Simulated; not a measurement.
One change: `O/C=N/BF` becomes `O/C=N/[CH2][AlH2]`.

PBE0-D4/def2-TZVP geometries, multiplicity 1. Each molecule was computed in one conformer, which needn't be the lowest.

```csv
property,`O/C=N/BF`
HOMO energy (B3LYP/def2-TZVPP) / eV,-8.13
size of the dipole moment (B3LYP/def2-TZVPP) / D,2.00
HOMO–LUMO gap (PBE/def2-TZVPP) / eV,5.50
HOMO–LUMO gap (PBE0/def2-TZVPP) / eV,7.99
size of the dipole moment (ωB97M-V/def2-TZVPP) / D,1.99
HOMO–LUMO gap (B3LYP/def2-TZVPP) / eV,7.48
```

(1) What does the change do to each property? (An estimate is asked.)

Results:

(1) The calculation gave: 
```tsv
property	`O/C=N/[CH2][AlH2]`	shift
HOMO energy (B3LYP/def2-TZVPP) / eV	-6.60	1.53
size of the dipole moment (B3LYP/def2-TZVPP) / D	0.71	-1.29
HOMO–LUMO gap (PBE/def2-TZVPP) / eV	3.37	-2.13
HOMO–LUMO gap (PBE0/def2-TZVPP) / eV	5.34	-2.65
size of the dipole moment (ωB97M-V/def2-TZVPP) / D	0.73	-1.26
HOMO–LUMO gap (B3LYP/def2-TZVPP) / eV	4.92	-2.56
```

With PBE0 the HOMO rises by 1.56 eV and the LUMO falls by 1.08 eV, so the gap narrows by about 2.64 eV. PBE moves the HOMO by 1.35 eV and ωB97M-V by 1.70 eV. Dipoles are sizes alone; their direction can turn.

B3LYP here is the variant with VWN-RPA as its local correlation; programs differ in this.

Positive LUMOs are unbound, so they and the gaps depend on the basis.

Wall-clock times of runs on species here (8 to 11 atoms): PBE0-D4/def2-TZVPP single point (2 runs), 1.9 to 2.6 s each on 2 to 4 threads; B97M-V/def2-TZVPP single point, 7.5 s on 2 threads; PBE0-D4/def2-TZVP relaxation (2 runs), 24 to 30 s each on 2 to 4 threads; PBE0-D4/def2-TZVP vibrational analysis, 85 s on 2 threads. The processor was Arm Neoverse V2. The hosts were shared, and the program was a development build.
